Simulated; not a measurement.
Kinetic energies: the exact non-interacting value of the Kohn-Sham orbitals and orbital-free approximations, as 100 (|E| - |E exact|)/|E exact|, negative where the magnitude is too small. Species: Cd [Kr] 4d10 5s2; Am+ [Rn] 5f7 7s1; Fe3+ [Ar] 3d5; Hg+ [Xe] 4f14 5d10 6s1; Bi4+ [Xe] 4f14 5d10 6s1. Method: non-relativistic Kohn-Sham, LDA (Slater exchange, Perdew-Wang correlation), spin-polarised, spherical densities, point nucleus; computed with a radial shooting solver on a logarithmic mesh with Libxc functionals. Every spin shell is full or empty, so the densities are truly spherical. Functionals are evaluated on that one density, not self-consistently.

\begin{tabular}{lrrrrr}
functional & Cd & Am+ & Fe3+ & Hg+ & Bi4+ \\ \hline
exact (hartree) & 5459.10 & 27682.3 & 1257.70 & 18397.8 & 20080.9 \\
Thomas-Fermi & -5.35 & -4.35 & -6.55 & -4.62 & -4.56 \\
TF + vW & +36.71 & +29.04 & +45.53 & +30.76 & +30.39 \\
TF + vW/9 & -0.68 & -0.64 & -0.77 & -0.69 & -0.67 \\
TF + vW/5 & +3.06 & +2.32 & +3.86 & +2.45 & +2.43 \\
LC94 & +0.07 & +0.04 & -0.02 & +0.01 & +0.03 \\
APBEK & +0.13 & +0.06 & +0.08 & +0.04 & +0.05 \\
revAPBEK & +0.31 & +0.18 & +0.35 & +0.17 & +0.18 \\
Perdew 92 & -0.67 & -0.64 & -0.75 & -0.68 & -0.66 \\
Thakkar & -0.56 & -0.81 & -0.41 & -0.79 & -0.79 \\
Pearson & -0.93 & -0.78 & -1.32 & -0.84 & -0.82 \\
LKT & +19.45 & +14.92 & +25.09 & +15.89 & +15.69 \\
PG1 & +15.29 & +11.61 & +20.00 & +12.38 & +12.23 \\
DePristo-Kress & -0.09 & -0.19 & -0.09 & -0.21 & -0.19 \\
Ernzerhof & -0.40 & -0.45 & -0.32 & -0.48 & -0.47 \\
\end{tabular}

Time and hardware: 5 timed runs behind this took 0.15 to 0.32 s of wall time each (median 0.26 s), on one thread (processor not recorded).
